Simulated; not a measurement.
In III, configuration [Kr] 4d10 5s0.75 5p0.25 (fractional occupations, a model configuration). Method: scalar-relativistic Kohn-Sham, r2SCAN, spin-polarised, spherical densities, finite nucleus; open shells are filled with parallel spins first (spin-orbit coupling, left out, can overturn this in heavy ions); meta-GGA in the generalised Kohn-Sham scheme; Fermi nuclear charge, rms radius 4.6156 fm; computed with a radial shooting solver on a logarithmic mesh with Libxc functionals.

Local quantities along the radius. ELF = 1/(1 + alpha^2) is the electron localisation function; alpha = (tau - tau_W)/tau_unif compares the Pauli kinetic energy density with that of the uniform gas (summed over spins); r v_xc is r times the local exchange-correlation potential of spin up (hartree bohr, multiplicative part alone); -r V(r) is the screened charge that the Kohn-Sham potential of spin up presents (atomic units). tau is taken from the large components.

| r (bohr) | ELF | alpha | r v_xc | -r V(r) |
|---|---|---|---|---|
| 0.002834 | 0.999 | 0.02584 | -0.1792 | 48.36 |
| 0.00378 | 0.999 | 0.02900 | -0.2188 | 48.14 |
| 0.005041 | 0.999 | 0.03429 | -0.2676 | 47.83 |
| 0.006724 | 0.998 | 0.04326 | -0.3260 | 47.43 |
| 0.008968 | 0.997 | 0.05930 | -0.3936 | 46.90 |
| 0.01206 | 0.992 | 0.09147 | -0.4710 | 46.20 |
| 0.01608 | 0.975 | 0.1590 | -0.5531 | 45.33 |
| 0.02145 | 0.908 | 0.3181 | -0.6383 | 44.23 |
| 0.02861 | 0.673 | 0.6965 | -0.6376 | 42.77 |
| 0.03816 | 0.367 | 1.313 | -0.5783 | 40.94 |
| 0.0513 | 0.350 | 1.363 | -0.6976 | 38.84 |
| 0.06842 | 0.603 | 0.8117 | -0.9238 | 36.46 |
| 0.09126 | 0.757 | 0.5658 | -1.053 | 33.58 |
| 0.1217 | 0.629 | 0.7680 | -1.069 | 30.27 |
| 0.1623 | 0.324 | 1.444 | -0.9961 | 26.59 |
| 0.2183 | 0.482 | 1.037 | -1.231 | 22.80 |
| 0.2911 | 0.754 | 0.5709 | -1.454 | 19.06 |
| 0.3883 | 0.666 | 0.7085 | -1.353 | 15.40 |
| 0.5178 | 0.195 | 2.033 | -0.9804 | 11.90 |
| 0.6907 | 0.497 | 1.005 | -1.308 | 9.211 |
| 0.9212 | 0.769 | 0.5482 | -1.436 | 6.679 |
| 1.239 | 0.630 | 0.7657 | -1.300 | 4.737 |
| 1.652 | 0.328 | 1.433 | -0.9857 | 3.546 |
| 2.203 | 0.185 | 2.096 | -0.8343 | 3.023 |
| 2.939 | 0.231 | 1.825 | -0.7577 | 2.806 |
| 3.919 | 0.176 | 2.164 | -0.3410 | 2.349 |
| 5.269 | 0.018 | 7.481 | -0.1664 | 2.167 |
| 7.028 | 0.000 | 55.03 | -0.07160 | 2.072 |

On this mesh the ELF has minima near r = 0.044, 0.16, 0.52, 2.2 bohr, which separate the shells, and maxima near 0.0012 (1.00), 0.091 (0.76), 0.34 (0.76), 0.92 (0.77), 3.4 (0.24).

Self-consistent cycle (total energy in hartree, residual of the potential): 1: -5875.706047, 7e+00; 2: -5879.932770, 3e+00; 3: -5881.252051, 7e-01; 4: -5881.321697, 4e-01; 5: -5881.347656, 7e-03; 6: -5881.347705, 1e-03; 7: -5881.347728, 1e-03; 8: -5881.347725, 1e-04; 9: -5881.347725, 2e-05; 10: -5881.347725, 1e-05; 11: -5881.347725, 8e-06; 12: -5881.347725, 4e-06.

Cost: the run behind this took 0.3 s of wall time on one thread (processor not recorded).
